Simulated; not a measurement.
Geometry (Å), basis def2-TZVPD:
```xyz
2

K      0.00000     0.00000    -2.44005
I      0.00000     0.00000     0.87474
```

Output of a run of the program:

```
WARN dft: RAYON_NUM_THREADS=1 ignored (pool sized by the plan → 1); use --threads N
Functional definition: B2GP-PLYP
integrals: 0.07 GiB planned
868 factors; integrals over basis functions are off by at most 3.9e-4 eV
mean field: 0.53 GiB planned
mean field evaluation 1: about -24409.7593 eV, gradient 9.6e0 eV
mean field evaluation 2: about -24409.7910 eV, gradient 9.5e0 eV
mean field evaluation 4: about -24410.3507 eV, gradient 6.8e-1 eV
mean field evaluation 8: about -24410.3690 eV, gradient 9.9e-2 eV
mean field evaluation 16: about -24410.3694 eV, gradient 1.6e-3 eV
mean field -24410.36935644 eV, -897.0645279065 hartree, gradient 9.6e-6 eV, S^2 0.750092; 2 other end points of the search recorded, 0 dependent functions left out
18 core orbitals not correlated
reference -24410.36944542 eV, -897.0645311766 hartree; 5, 4 occupied and 72, 73 virtual orbitals, 868 factors
second order -4.58332463 eV of doubles, -0.00000000 eV of singles
Total energy: -24412.01944229 eV, -897.1251674431 hartree
```

Question: Write an input that produces this run.

Answer: Several could match; the one computed here: 
Input:
```yaml
crystal:
  periodic: [false, false, false]
  atoms:
    - {symbol: K, position_ang: [-0.00000000, -0.00000000, -2.44005390]}
    - {symbol: I, position_ang: [0.00000000, 0.00000000, 0.87473631]}
basis:
  gaussian:
    orbitals: def2-TZVPD
hamiltonian:
  xc: {name: B2GP-PLYP}
total_charge: -1
magnetization: {spin_polarized: true, initial_magnetization: 1}
correlation: {electrons: outside_noble_gas}
```
